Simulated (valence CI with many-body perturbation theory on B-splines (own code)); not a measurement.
# E1 line list for Ts85+

Level of theory: relativistic CI+MBPT: four valence electrons over a frozen Dirac-Fock core [Ar] 3d10, a basis of 11 s, 11 p, 10 d, 8 f, 5 g, 2 h functions for each j, with the one-electron correlation potential Σ1, the two-electron term Σ2, the three-electron term Σ3, Breit, model QED; selected CI, second order for the rest, scaled by the run's own slope (own B-spline code, finite nucleus).

The last digits are not significant, and no measured levels were compared; by estimate large intervals hold to a few tenths of a per cent, small ones and those within an open d or f shell to about a per cent. Among the levels kept, up to 350 cm⁻¹ of a level comes from second order outside the variational space, and about a tenth of that is noise between levels of different J, which matters for small intervals. The list stops below the first excitations out of the core. The start configuration was taken from a lighter ion of the sequence.

Lines 51 to 100 of 580 in falling wavelength, among levels below 27756 × 10³ cm⁻¹, chosen from the strongest by gf and those to the six lowest levels. Wavelengths and rates use the calculated energies. Electric multipoles are in the length gauge with retardation, E1 and E2 with the static RPA response of the core. Weak lines are less certain than strong ones. Lines between different terms over intervals too small for the method are left out, as are lines whose strength nearly cancels. The highest levels of a list are the least certain.

Levels are named by their leading jj configuration (3d3/2^4 stands for four electrons in 3d with j = 3/2), which in mixed levels can hold well under half, so a name can repeat and another be missing. Letters in brackets count levels of one name in rising energy.

| λ vac (nm) | Upper | Lower | A (s⁻¹) | log gf | Branch % |
| --- | --- | --- | --- | --- | --- |
| 5.655 | (4p1/2^2 4p3/2 4d3/2) J=2 | (4s 4p1/2 4p3/2 4d3/2) J=3 [b] | 3.76e+10 | -1.04 | 0.2 |
| 5.651 | (4s 4p1/2 4p3/2 4d3/2) J=3 [c] | (4s^2 4p3/2 4d3/2) J=3 | 6.45e+10 | -0.67 | 0.1 |
| 5.651 | (4s 4p1/2^2 4f7/2) J=4 | (4s^2 4p1/2 4f7/2) J=4 | 5.01e+10 | -0.67 | 5.6 |
| 5.640 | (4s 4p1/2 4d3/2^2) J=2 [b] | (4s^2 4d3/2^2) J=2 | 4.77e+10 | -0.94 | 0.0 |
| 5.629 | (4s 4p1/2 4p3/2 4d5/2) J=1 [a] | (4s^2 4p3/2 4d5/2) J=2 | 3.86e+10 | -1.26 | 1.0 |
| 5.626 | (4p1/2^2 4p3/2^2) J=2 | (4s 4p1/2 4p3/2^2) J=2 [b] | 4.50e+10 | -0.97 | 0.1 |
| 5.622 | (4s 4p1/2^2 4f7/2) J=4 | (4s^2 4p1/2 4f7/2) J=3 | 8.82e+10 | -0.42 | 9.9 |
| 5.617 | (4s 4p1/2 4p3/2 4d5/2) J=1 [c] | (4s^2 4p3/2 4d5/2) J=1 | 6.10e+10 | -1.06 | 0.3 |
| 5.615 | (4p1/2^2 4p3/2^2) J=2 | (4s 4p1/2 4p3/2^2) J=1 [a] | 2.00e+10 | -1.32 | 0.0 |
| 5.614 | (4s 4p1/2 4p3/2 4d3/2) J=2 [c] | (4s^2 4p3/2 4d3/2) J=2 | 1.33e+10 | -1.50 | 0.0 |
| 5.612 | (4s 4p1/2 4p3/2 4d5/2) J=0 | (4s^2 4p3/2 4d5/2) J=1 | 6.20e+10 | -1.53 | 0.9 |
| 5.609 | (4s 4p1/2^2 4p3/2) J=2 | (4s^2 4p1/2 4p3/2) J=1 | 5.04e+10 | -0.92 | 52.5 |
| 5.604 | (4s 4p1/2 4p3/2 4d5/2) J=3 [a] | (4s^2 4p3/2 4d5/2) J=4 | 7.34e+09 | -1.62 | 0.2 |
| 5.572 | (4s 4p1/2 4p3/2^2) J=1 [a] | (4s^2 4p3/2^2) J=0 | 3.59e+10 | -1.30 | 0.1 |
| 5.557 | (4s 4p1/2 4p3/2 4d5/2) J=2 [c] | (4s^2 4p3/2 4d5/2) J=1 | 6.19e+10 | -0.84 | 0.2 |
| 5.547 | (4p1/2^2 4p3/2 4d3/2) J=0 | (4s 4p1/2 4p3/2 4d3/2) J=1 [b] | 1.46e+11 | -1.17 | 0.6 |
| 5.546 | (4s 4p1/2^2 4d3/2) J=1 | (4s^2 4p1/2 4d3/2) J=2 | 9.87e+10 | -0.86 | 47.3 |
| 5.543 | (4p1/2^2 4p3/2 4d3/2) J=2 | (4s 4p1/2 4p3/2 4d3/2) J=2 [b] | 5.35e+10 | -0.91 | 0.3 |
| 5.531 | (4p1/2^2 4p3/2 4d3/2) J=1 | (4s 4p1/2 4p3/2 4d3/2) J=1 [c] | 7.71e+10 | -0.97 | 0.3 |
| 5.528 | (4s 4p1/2^2 4f5/2) J=2 | (4s^2 4p1/2 4f5/2) J=3 | 1.03e+11 | -0.63 | 4.2 |
| 5.520 | (4s 4p1/2 4p3/2 4d5/2) J=2 [b] | (4s^2 4p3/2 4d5/2) J=2 | 5.40e+10 | -0.91 | 0.4 |
| 5.508 | (4p1/2^2 4p3/2 4d3/2) J=3 | (4s 4p1/2 4p3/2 4d3/2) J=3 [c] | 8.05e+10 | -0.59 | 0.2 |
| 5.504 | (4p1/2^2 4p3/2 4d3/2) J=1 | (4s 4p1/2 4p3/2 4d3/2) J=2 [c] | 6.31e+10 | -1.07 | 0.2 |
| 5.482 | (4s 4p1/2 4p3/2^2) J=1 [b] | (4s^2 4p3/2^2) J=0 | 3.20e+10 | -1.36 | 0.0 |
| 5.476 | (4p1/2^2 4p3/2 4d3/2) J=3 | (4s 4p1/2 4p3/2 4d3/2) J=2 [c] | 9.58e+09 | -1.52 | 0.0 |
| 5.452 | (4s 4p1/2^2 4f7/2) J=3 | (4s^2 4p1/2 4f7/2) J=4 | 1.02e+11 | -0.50 | 10.2 |
| 5.446 | (4s 4p1/2 4p3/2 4d5/2) J=2 [d] | (4s^2 4p3/2 4d5/2) J=1 | 2.53e+09 | -2.25 | 0.0 |
| 5.437 | (4s 4p1/2^2 4f5/2) J=3 | (4s^2 4p1/2 4f5/2) J=3 | 6.13e+10 | -0.72 | 2.9 |
| 5.425 | (4s 4p1/2^2 4f7/2) J=3 | (4s^2 4p1/2 4f7/2) J=3 | 3.08e+10 | -1.02 | 3.1 |
| 5.414 | (4s 4p1/2 4p3/2 4d5/2) J=3 [b] | (4s^2 4p3/2 4d5/2) J=4 | 4.92e+09 | -1.82 | 0.0 |
| 5.401 | (4s 4p1/2 4p3/2 4d5/2) J=3 [c] | (4s^2 4p3/2 4d5/2) J=2 | 1.12e+09 | -2.46 | 0.0 |
| 5.383 | (4s 4p1/2 4p3/2 4d5/2) J=2 [c] | (4s^2 4p3/2 4d5/2) J=3 | 7.06e+09 | -1.81 | 0.0 |
| 5.364 | (4s 4p1/2^2 4d5/2) J=2 | (4s^2 4p1/2 4d5/2) J=3 | 1.09e+11 | -0.63 | 3.6 |
| 5.349 | (4s 4p1/2^2 4d3/2) J=2 | (4s^2 4p1/2 4d3/2) J=2 | 7.33e+10 | -0.80 | 31.4 |
| 5.344 | (4s 4p1/2 4p3/2 4d5/2) J=3 [d] | (4s^2 4p3/2 4d5/2) J=3 | 6.29e+10 | -0.72 | 0.2 |
| 5.338 | (4p1/2^2 4p3/2 4d3/2) J=3 | (4s 4p1/2 4p3/2 4d3/2) J=3 [b] | 2.53e+09 | -2.12 | 0.0 |
| 5.313 | (4p1/2^2 4p3/2^2) J=0 | (4s 4p1/2 4p3/2^2) J=1 [b] | 1.22e+11 | -1.29 | 0.3 |
| 5.304 | (4s 4p1/2 4p3/2 4d5/2) J=4 [b] | (4s^2 4p3/2 4d5/2) J=4 | 4.24e+10 | -0.79 | 0.4 |
| 5.299 | (4s 4p1/2^2 4d5/2) J=2 | (4s^2 4p1/2 4d5/2) J=2 | 3.06e+10 | -1.19 | 1.0 |
| 5.279 | (4s 4p1/2 4p3/2 4d5/2) J=2 [d] | (4s^2 4p3/2 4d5/2) J=3 | 8.23e+10 | -0.76 | 0.2 |
| 5.264 | (4p1/2^2 4p3/2 4d3/2) J=1 | (4s 4p1/2 4p3/2 4d3/2) J=2 [b] | 3.47e+10 | -1.36 | 0.1 |
| 5.262 | (4s 4p1/2 4p3/2 4d5/2) J=1 [b] | (4s^2 4p3/2 4d5/2) J=2 | 3.49e+10 | -1.36 | 0.1 |
| 5.231 | (4p1/2^2 4p3/2^2) J=0 | (4s 4p1/2 4p3/2^2) J=1 [a] | 1.23e+11 | -1.30 | 0.3 |
| 5.177 | (4s 4p1/2 4p3/2^2) J=1 [a] | (4s^2 4p3/2^2) J=2 | 6.07e+10 | -1.14 | 0.1 |
| 5.177 | (4s 4p1/2^2 4p3/2) J=1 | (4s^2 4p1/2 4p3/2) J=2 | 1.32e+11 | -0.80 | 0.4 |
| 5.168 | (4s 4p1/2 4p3/2^2) J=2 [b] | (4s^2 4p3/2^2) J=2 | 7.80e+10 | -0.81 | 0.1 |
| 5.146 | (4s 4p1/2 4p3/2 4d5/2) J=3 [c] | (4s^2 4p3/2 4d5/2) J=4 | 8.15e+10 | -0.64 | 0.2 |
| 5.120 | (4s 4p1/2 4p3/2 4d3/2) J=1 [d] | (4s^2 4p3/2 4d3/2) J=0 | 1.70e+10 | -1.70 | 0.0 |
| 5.100 | (4s 4p1/2 4p3/2^2) J=1 [b] | (4s^2 4p3/2^2) J=2 | 4.13e+10 | -1.32 | 0.1 |
| 5.083 | (4s 4p1/2 4p3/2 4d3/2) J=2 [d] | (4s^2 4p3/2 4d3/2) J=1 | 5.42e+09 | -1.98 | 0.0 |

Time and hardware: the run behind this needed 70 s of wall time on one thread of AMD EPYC 9R45 (Zen 5). The host was shared, so the time is rough.
